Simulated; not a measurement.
Problem. The mean radii <r> (bohr) of the occupied orbitals of an atom or ion are listed with their occupations. Method: scalar-relativistic Kohn-Sham, r2SCAN, spin-polarised, spherical densities, finite nucleus; meta-GGA in the generalised Kohn-Sham scheme; Fermi nuclear charge, rms radius of each element as measured or else 0.836 A^(1/3) + 0.57 fm; computed with a radial shooting solver on a logarithmic mesh with Libxc functionals.

| orbital | occ. | <r> |
|---|---|---|
| 1s down | 1 | 0.01388 |
| 1s up | 1 | 0.01388 |
| 2s up | 1 | 0.05826 |
| 2s down | 1 | 0.05825 |
| 2p up | 3 | 0.05412 |
| 2p down | 3 | 0.05412 |
| 3s up | 1 | 0.1501 |
| 3s down | 1 | 0.1501 |
| 3p up | 3 | 0.1541 |
| 3p down | 3 | 0.1541 |
| 3d up | 5 | 0.1402 |
| 3d down | 5 | 0.1402 |
| 4s up | 1 | 0.3251 |
| 4s down | 1 | 0.3253 |
| 4p up | 3 | 0.3492 |
| 4p down | 3 | 0.3493 |
| 4d up | 5 | 0.3623 |
| 4d down | 5 | 0.3622 |
| 4f up | 7 | 0.3586 |
| 4f down | 7 | 0.3579 |
| 5s up | 1 | 0.6662 |
| 5s down | 1 | 0.6627 |
| 5p up | 3 | 0.7333 |
| 5p down | 3 | 0.7301 |
| 5d up | 5 | 0.8162 |

Name the element and its charge. Open shells, if any, are filled with parallel spins first.

Solution. Z = 91, protactinium, charge +18: Pa18+ in [Xe] 4f14 5d5. The 1s radius gives Z: for a bare nucleus <r> = (2 gamma + 1)/(2Z) with gamma = sqrt(1 - (Z/c)^2), 0.01371 bohr for Z = 91, and screening makes it slightly larger (0.01388 here). The occupations add up to 73, and the charge is Z minus that.

The run behind this took 0.27 s of wall time on one thread (processor not recorded).
